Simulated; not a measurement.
Total energies of BMe2(SiH3) (C2H9BSi) from the program at PBE0-D4/def2-TZVPD, gas phase (1 Eh = 27.2114 eV = 2625.5 kJ/mol). The reference geometry is relaxed at PBE-D4/def2-SVP.

| state | geometry | energy (Eh) |
| --- | --- | --- |
| charge 0 singlet | reference | -395.74524 |
| charge -1 doublet | reference | -395.73694 |
| free B atom (doublet) | – | -24.61833 |
| free C atom (triplet) | – | -37.80543 |
| free H atom (doublet) | – | -0.50104 |
| free Si atom (triplet) | – | -289.24952 |

Work out the vertical electron affinity, to the doublet.

E(charge 0 singlet) − E(charge -1 doublet) = -395.74524 − (-395.73694) = -0.00830 Eh = -0.23 eV; negative, so the extra electron isn't bound.

What is the binding energy per atom against free atoms?

Atoms: 1 × (-24.61833) + 2 × (-37.80543) + 9 × (-0.50104) + 1 × (-289.24952) = -393.98807 Eh. Binding: -393.98807 − (-395.74524) = 1.75717 Eh = 47.82 eV, or 3.68 eV for each of 13 atoms (no zero-point energy, no counterpoise term).

At PBE0-D4/def2-TZVPD the highest occupied level of the charge -1 doublet lies above zero (up to 1.98 eV). By energy differences it is unbound by 0.23 eV (vertical, to the charge 0 singlet, at PBE0-D4/def2-TZVPD) and held by the finite basis.

Of two timed runs behind this (PBE0-D4/def2-TZVPD single point; inputs of 13 atoms), the shorter needed 2.2 s of wall time and the longer 5.5 s, on 4 threads of Arm Neoverse V2. Launch command: `dft run in.yaml --threads 4 --pin off --events-out ev --progress --plain --max-ram 3916MiB`. The hosts were shared, and the program was a development build.
